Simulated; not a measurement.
Program: an electronic-structure code.

The input (input.yaml):

```yaml
crystal:
  periodic: [false, false, false]
  atoms:
    - { symbol: Mg, position_ang: [-1.3868, 0.2911, 0.1685] }
    - { symbol: C, position_ang: [0.619, 1.1882, 1.4163] }
    - { symbol: C, position_ang: [-2.2005, -1.5518, 0.8091] }
    - { symbol: H, position_ang: [0.6328, 1.0877, 0.0238] }
    - { symbol: "N", position_ang: [0.5029, 0.9055, -1.3061] }
    - { symbol: C, position_ang: [1.3149, -0.1966, -1.7675] }
    - { symbol: H, position_ang: [0.5773, 0.2428, 1.9654] }
    - { symbol: H, position_ang: [1.6197, 1.5926, 1.5382] }
    - { symbol: H, position_ang: [-0.0733, 1.905, 1.8698] }
    - { symbol: H, position_ang: [-2.588, -2.1366, -0.0221] }
    - { symbol: H, position_ang: [-1.3584, -2.0897, 1.2435] }
    - { symbol: H, position_ang: [-2.9789, -1.4632, 1.5618] }
    - { symbol: H, position_ang: [0.7234, 1.7354, -1.8524] }
    - { symbol: H, position_ang: [2.3912, 0.0242, -1.6948] }
    - { symbol: H, position_ang: [1.1047, -0.4639, -2.812] }
    - { symbol: H, position_ang: [1.1, -1.0705, -1.1416] }
magnetization:
  spin_polarized: true
basis:
  gaussian: { orbitals: STO-3G }
hamiltonian:
  xc: revpbe
md:
  timestep: -0.5
  n_steps: 25
  ensemble: nve
  temperature: 1000.0
  initial_velocities: maxwell_boltzmann
  seed: 109848
```

Run as:

```bash
$ dft run input.yaml --threads 1 --pin off --max-ram 2048MiB --backend cpu --events-out ev --progress --plain --runs-dir out
```

What happens when this is run?

The program refused the input.

```
Error: invalid value for `md.timestep`: must be finite and > 0; got -0.5 fs
```

The revPBE/STO-3G dynamics run behind this (16 atoms in its input) lasted 0.02 s of wall time on one thread of Arm Neoverse V2. The host was shared with other jobs. The program was a development build.
